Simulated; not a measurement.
Consider the substitution at a C–N bond: `N/C(F)=[CH]/[GeH3]` + H–F → `FC(F)=[CH][GeH3]` + NH₃.

Isolated molecules relaxed with PBE0-D4/def2-TZVP; ΔE leaves out vibrations. CBS: MP2 limit from def2 TZ/QZ plus the TZ coupled-cluster correction, frozen cores. This one scheme is used for every species. DFT in def2-TZVPP. For Ge outer-core shells are correlated without core-valence functions, which leaves a few kJ/mol of doubt a bond. Scalar relativity is left out up to krypton. Each species was taken in one conformer, which may not be the lowest.

| species | ωB97X-V energy (Eh) |
| --- | --- |
| `N/C(F)=[CH]/[GeH3]` | -2311.22893 |
| H–F | -100.45411 |
| `FC(F)=[CH][GeH3]` | -2355.11056 |
| NH₃ | -56.56247 |

Question: Work out ΔE.

Answer: ΔE = (-2355.11056) + (-56.56247) − (-2311.22893) − (-100.45411) = 0.01001 Eh = +6.3 kcal/mol. CCSD(T)/CBS gives +8.4 kcal/mol.

Largest T1 diagnostic among the species: 0.012.

In def2-TZVPP, CCSD(T) changes the Hartree–Fock value by +1.8 kcal/mol (the triples alone add +0.2 kcal/mol) and MP2 changes it by +4.0 kcal/mol. From PBE to PBE0 (25 % exact exchange), in def2-TZVPP and without D4, ΔE moves by +1.0 kcal/mol.

Wall times of runs on species here (2 to 11 atoms): PBE0-D4/def2-TZVPP single point (4 runs), 0.15 to 4.7 s each; CCSD(T)/def2-TZVPP single point (4 runs), 0.25 s to 5.7 min each. They ran on 2 to 4 threads of various AMD EPYC and Arm Neoverse processors (where recorded). Some hosts were shared, and the program was a development build.
